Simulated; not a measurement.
U, configuration [Rn] 5f3 6d1 7s2.

All-electron calculation, non-relativistic Kohn-Sham, TPSS, spin-polarised, spherical densities, point nucleus; open shells are filled with parallel spins first (spin-orbit coupling, left out, can overturn this in heavy ions); meta-GGA in the generalised Kohn-Sham scheme; relativity is left out, which matters for an element this heavy. Program: a radial shooting solver on a logarithmic mesh with Libxc functionals.

Energy parts (eV):
total: -698459.56
kinetic: 698318.90
electron-nucleus: -1656813.87
Hartree: 271861.15
exchange-correlation: -11825.74

Orbitals (lengths in bohr, moments of r in powers of bohr; r(90%) holds 90 % of the orbital's charge):
orbital  occ.  eigenvalue (eV)       <r^4>  r(90%)
1s up       1        -100505.2   3.275e-07  0.0292
1s down     1        -100505.2   3.275e-07  0.0292
2s up       1        -17424.02  0.00005129   0.105
2s down     1        -17424.00  0.00005129   0.105
2p up       3        -16852.37  0.00003181  0.0935
2p down     3        -16852.35  0.00003181  0.0935
3s up       1        -4389.061    0.001650   0.249
3s down     1        -4388.681    0.001650   0.249
3p up       3        -4110.362    0.001433   0.241
3p down     3        -4110.016    0.001433   0.241
3d up       5        -3591.615   0.0009159   0.217
3d down     5        -3591.357   0.0009157   0.217
4s up       1        -1106.890     0.03195   0.520
4s down     1        -1106.789     0.03194   0.520
4p up       3        -978.2179     0.03293   0.525
4p down     3        -978.0951     0.03292   0.525
4d up       5        -739.0992     0.03441   0.533
4d down     5        -738.9153     0.03438   0.533
4f up       7        -408.7584     0.03562   0.538
4f down     7        -408.4234     0.03555   0.538
5s up       1        -242.1153      0.5718    1.07
5s down     1        -240.7284      0.5684    1.06
5p up       3        -192.6153      0.6959    1.12
5p down     3        -191.0693      0.6914    1.12
5d up       5        -106.3913       1.160    1.28
5d down     5        -104.5251       1.154    1.28
5f up       3         -10.5956       8.679    2.06
5f down     0          -8.4833       9.741    2.11
6s up       1         -36.9514       14.52    2.40
6s down     1         -35.2597       14.93    2.41
6p up       3         -23.1537       24.23    2.72
6p down     3         -21.6238       25.33    2.75
6d up       1          -4.1576       184.1    4.52
6d down     0          -3.1712       252.8    4.90
7s up       1          -3.5782       901.4    6.75
7s down     1          -3.1824        1062    7.03

The highest occupied level is 7s down at -3.182 eV. The configuration is held as typed, so some empty levels lie below it. Virial ratio -V/T = 2.00020.

Timing: the calculation behind this took 3.7 s of wall time on one thread (processor not recorded).
